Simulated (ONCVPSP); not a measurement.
## actinium ONCV: all-electron and pseudo phase curves

actinium, optimised norm-conserving Vanderbilt (ONCV), made with ONCVPSP 4.0.1 (PBEsol, scalar-relativistic). Core [Xe] 4f14 5d10, reference 6s2 6p6 6d2 7s1. Waves: 6s+7s: rc 2.40 bohr, ncon 3, nbas 6, qcut 4.1 1/bohr, 2 projectors; 6p: rc 2.65 bohr, ncon 4, nbas 8, qcut 4.8 1/bohr, 1 projector; 6d: rc 3.15 bohr, ncon 4, nbas 8, qcut 3 1/bohr, 1 projector; f scattering state at 0.2 Ha: rc 2.60 bohr, ncon 4, nbas 9, qcut 3.8 1/bohr, 2 projectors, debl 3.9 Ha. Local part: polynomial inside 2.30 bohr (lpopt 5, dvloc0 0 Ha). Core correction: none.

The phase is arctan(r·R′/R) of the radial function R(r), unwrapped; energies in Ha, scanned from -3 to 5 Ha. A pole is an energy at which the radial function vanishes at the test radius. The pseudo phase is shifted by a multiple of π to meet the all-electron one at the reference energy, and phase errors are pseudo minus all-electron; the curves can meet again beyond the range given. Levels narrower than the energy grid can be missing from the lists of poles. Where the grid stepped over a known ghost or core level, its pole and its step of π were put in at the level’s energy.

```json
{"channel": "s", "radius (bohr)": "2.44", "reference energy (Ha)": "-0.13", "poles, all-electron": "-1.18, 3.60", "poles, pseudo": "-1.18, 2.88, 4.40", "unbroken range about the reference energy with phases within 0.05 rad": "below 2.8", "phase error 1 Ha above the reference energy (rad)": "-0.010"}
{"channel": "p", "radius (bohr)": "2.68", "reference energy (Ha)": "-0.71", "poles, all-electron": "-0.34, 3.60", "poles, pseudo": "-0.35, 2.13", "unbroken range about the reference energy with phases within 0.05 rad": "below 0.4", "phase error 1 Ha above the reference energy (rad)": "-0.035"}
{"channel": "d", "radius (bohr)": "3.19", "reference energy (Ha)": "-0.07", "poles, all-electron": "-2.91, 0.45, 3.19", "poles, pseudo": "0.44, 2.36", "unbroken range about the reference energy with phases within 0.05 rad": "-2.9 to 0.9", "phase error 1 Ha above the reference energy (rad)": "-0.062"}
{"channel": "f", "radius (bohr)": "2.64", "reference energy (Ha)": "0.20", "poles, all-electron": "0.25, 3.01", "poles, pseudo": "0.29", "unbroken range about the reference energy with phases within 0.05 rad": "0.2 to 0.3", "phase error 1 Ha above the reference energy (rad)": "+1.575"}
```

Note: ghosts flagged at negative energy: f at -271.0 eV; GHOST(+) flagged for f at 3.3 eV, s at 82.7 eV, f at 352.9 eV. A true bound ghost makes a file unfit for plane-wave use.

Phases in the d channel:

| E (Ha) | all-electron | pseudo |
| --- | --- | --- |
| -2.98 | 4.559 | 1.419 |
| -2.76 | 1.412 | 1.411 |
| -2.54 | 1.403 | 1.403 |
| -2.32 | 1.393 | 1.393 |
| -2.10 | 1.381 | 1.381 |
| -1.88 | 1.367 | 1.366 |
| -1.66 | 1.349 | 1.348 |
| -1.44 | 1.325 | 1.324 |
| -1.22 | 1.292 | 1.291 |
| -1.00 | 1.243 | 1.242 |
| -0.78 | 1.162 | 1.160 |
| -0.56 | 0.994 | 0.991 |
| -0.34 | 0.488 | 0.484 |
| -0.12 | -0.762 | -0.762 |
| 0.10 | -1.312 | -1.313 |
| 0.32 | -1.502 | -1.506 |
| 0.54 | -1.609 | -1.620 |
| 0.76 | -1.700 | -1.727 |
| 0.98 | -1.812 | -1.894 |
| 1.20 | -2.018 | -2.413 |
| 1.42 | -2.655 | -3.950 |
| 1.64 | -3.905 | -4.423 |
| 1.86 | -4.341 | -4.568 |
| 2.08 | -4.494 | -4.644 |
| 2.30 | -4.572 | -4.699 |
| 2.52 | -4.621 | -4.748 |
| 2.74 | -4.657 | -4.805 |
| 2.96 | -4.686 | -4.890 |
| 3.18 | -4.711 | -5.086 |
| 3.40 | -4.735 | -6.077 |
| 3.62 | -4.760 | -7.381 |
| 3.84 | -4.789 | -7.622 |
| 4.06 | -4.825 | -7.710 |
| 4.28 | -4.877 | -7.759 |
| 4.50 | -4.970 | -7.791 |
| 4.72 | -5.196 | -7.815 |
| 4.94 | -6.139 | -7.836 |

Timing: the ONCVPSP run behind this took 4 s of wall time on one thread (processor not recorded).
